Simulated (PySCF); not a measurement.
From one molecule to another.

First species: C₇H₁₁OP.
SMILES: `CC1C=CP(CO)C=C1`

Second species: C₆H₄F₃O₂P.
InChI=1S/C6H4F3O2P/c1-3-4(2-10)12-5(11-3)6(7,8)9/h2H,1H3

Levels: PBE0/pcSseg-1 for dipole moment, HOMO energy, LUMO energy and HOMO–LUMO gap; GFN2-xTB for rotational constant A and rotational constant C. Geometries: GFN2-xTB. Each structure is a single optimised conformer of the isolated species, non-relativistic unless stated. Electronic properties by PySCF.

Dipoles, sizes and rotational constants follow the conformer. The torsions of the flexible species, by atom-mapped SMILES:
- `[CH3:1][CH:2]1[CH:3]=[CH:4][P:5]([CH2:6][OH:7])[CH:8]=[CH:9]1`: C4–P5–C6–O7 42°, H–O7–C6–P5 52°
- `[CH3:1][c:2]1[o:3][c:4]([C:5]([F:6])([F:7])[F:8])[p:9][c:10]1[CH:11]=[O:12]`: O3–C4–C5–F6 -179°, P9–C10–C11–O12 180°

Values for the first species:

- Dipole moment: 1.61 D
- HOMO energy: -6.34 eV
- LUMO energy: -0.24 eV
- HOMO–LUMO gap: 6.10 eV
- Rotational constant A: 2.716 GHz
- Rotational constant C: 0.959 GHz

(1) Estimate the same properties for the second species, and the change in each.

Answers

(1) 
```csv
property,first,second,second less first
dipole moment,1.61 D,0.93 D,-0.68 D
HOMO energy,-6.34 eV,-7.79 eV,-1.45 eV
LUMO energy,-0.24 eV,-2.19 eV,-1.95 eV
HOMO–LUMO gap,6.10 eV,5.60 eV,-0.50 eV
rotational constant A,2.716 GHz,1.839 GHz,-0.877 GHz
rotational constant C,0.959 GHz,0.416 GHz,-0.543 GHz
```

On the first: The dipole matches unit charges of opposite sign 0.34 Å apart (1 e·Å = 4.8032 D).

On the second: The dipole matches unit charges of opposite sign 0.19 Å apart (1 e·Å = 4.8032 D).

Of two timed runs behind this (PBE0/pcSseg-1 NMR shielding; inputs of 16 to 20 atoms), the shorter took 40 s of wall time and the longer 2.6 min, on one thread of Intel Xeon at 2.5 GHz (where recorded). Some hosts were shared with other jobs, which can slow a run.
